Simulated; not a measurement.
Basis sets compared for `CCC(CC(C)C(=O)OC)C(=O)OC`. The state is a singlet with charge 0. Geometry PBE-D4/def2-SVP. The program on 6 threads of Intel Xeon on a shared host; times are rough, and most runs start from earlier orbitals.

```xyz
32

C     1.395    1.263   -1.559
C     1.594   -0.201   -1.161
C     1.056   -0.569    0.248
C    -0.424   -0.222    0.465
C    -1.395   -0.847   -0.563
C    -1.474   -2.372   -0.481
C    -2.772   -0.225   -0.373
O    -3.757   -0.782    0.073
O    -2.765    1.080   -0.758
C    -3.997    1.784   -0.570
C     1.904    0.137    1.297
O     1.614    1.170    1.874
O     3.081   -0.514    1.488
C     3.985    0.115    2.403
H     1.848    1.955   -0.821
H     0.321    1.528   -1.638
H     1.860    1.467   -2.544
H     1.107   -0.867   -1.905
H     2.673   -0.463   -1.189
H     1.226   -1.657    0.389
H    -0.727   -0.546    1.484
H    -0.532    0.880    0.457
H    -1.065   -0.539   -1.578
H    -2.174   -2.779   -1.236
H    -1.843   -2.689    0.515
H    -0.481   -2.834   -0.650
H    -3.839    2.796   -0.984
H    -4.829    1.275   -1.097
H    -4.258    1.846    0.506
H     4.872   -0.542    2.462
H     3.520    0.229    3.403
H     4.276    1.124    2.043
```

Binding counts from free atoms (C triplet, O triplet, H doublet) in the same basis, without a counterpoise term.

```
           level  functions  energy (Eh)  HOMO (eV)  LUMO (eV)  binding per atom (eV)  wall time
 PBE-D4/def2-SVP        286    -691.5093      -6.03      -0.87                   4.56       14 s
PBE0-D4/def2-SVP        286    -691.5613      -7.75       0.20                   4.46       23 s
```

Task: Estimate the rows for PBE-D4/def2-TZVP, PBE0-D4/def2-TZVP (with forces).

Result: 
```tsv
level	functions	energy (Eh)	HOMO (eV)	LUMO (eV)	binding per atom (eV)	wall time
PBE-D4/def2-TZVP	542	-692.2808	-6.23	-1.09	4.50	30 s
PBE0-D4/def2-TZVP (with forces)	542	-692.3232	-7.86	0.02	4.40	87 s
```
